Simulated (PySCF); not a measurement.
Isomers of CH13NSi4, one GFN2-xTB conformer each. Single-point energies are computed at PBE0/pcSseg-1 (PySCF, gas phase, no added dispersion term), electronic only.

Problem. Rank them by PBE0/pcSseg-1 energy, lowest first (kJ/mol).
A. `[NH2:1][Si:2]([SiH3:3])([SiH3:4])[CH2:5][SiH3:6]` with H–N1–Si2–Si3 -60° and 162°, N1–Si2–C5–Si6 174°
B. `[CH3:1][SiH2:2][Si@H:3]([SiH3:4])[NH:5][SiH3:6]` with C1–Si2–Si3–Si4 32°, Si2–Si3–N5–Si6 178°
C. `[SiH3:1][CH2:2][SiH2:3][N:4]([SiH3:5])[SiH3:6]` with Si1–C2–Si3–N4 -178°, C2–Si3–N4–Si5 -169°
D. `[NH2:1][CH2:2][SiH2:3][SiH:4]([SiH3:5])[SiH3:6]` with H–N1–C2–Si3 170° and -72°, N1–C2–Si3–Si4 -39°, C2–Si3–Si4–Si5 -60°

Solution. C (0.0), B (44.2), A (79.4), D (164.7).

As drawn, the highest has an N–H bond and an Si–Si bond, which the lowest lacks. GFN2-xTB itself gives, in the same order: 0.0, 130.0, 230.6, 335.9. Both levels put the same isomer lowest; measured from each level's own lowest isomer, the values differ by up to 171.2 kJ/mol (NC[SiH2][SiH]([SiH3])[SiH3]: 335.9 against 164.7).

Problem. Which frontier levels, dipoles and rotational constants go with these structures?

Solution. 
```json
{"SMILES": "[SiH3]C[SiH2]N([SiH3])[SiH3]", "HOMO (eV, PBE0/pcSseg-1)": "-7.41", "LUMO (eV)": "-0.04", "dipole (D)": "0.66", "A, B, C (MHz)": "2742, 682.2, 563.1"}
{"SMILES": "C[SiH2][Si@H]([SiH3])N[SiH3]", "HOMO (eV, PBE0/pcSseg-1)": "-7.21", "LUMO (eV)": "-0.79", "dipole (D)": "1.02", "A, B, C (MHz)": "1713, 831.0, 643.8"}
{"SMILES": "N[Si]([SiH3])([SiH3])C[SiH3]", "HOMO (eV, PBE0/pcSseg-1)": "-6.96", "LUMO (eV)": "-0.52", "dipole (D)": "1.87", "A, B, C (MHz)": "1291, 1037, 817.1"}
{"SMILES": "NC[SiH2][SiH]([SiH3])[SiH3]", "HOMO (eV, PBE0/pcSseg-1)": "-7.14", "LUMO (eV)": "-0.38", "dipole (D)": "2.27", "A, B, C (MHz)": "1329, 1101, 836.8"}
```

Time and hardware: 4 timed runs behind this (PBE0/pcSseg-1 NMR shielding; inputs of 19 atoms) took 23 to 50 s of wall time each, on one thread of various AMD EPYC and Arm Neoverse processors (where recorded). Some hosts were shared, so the times are rough.
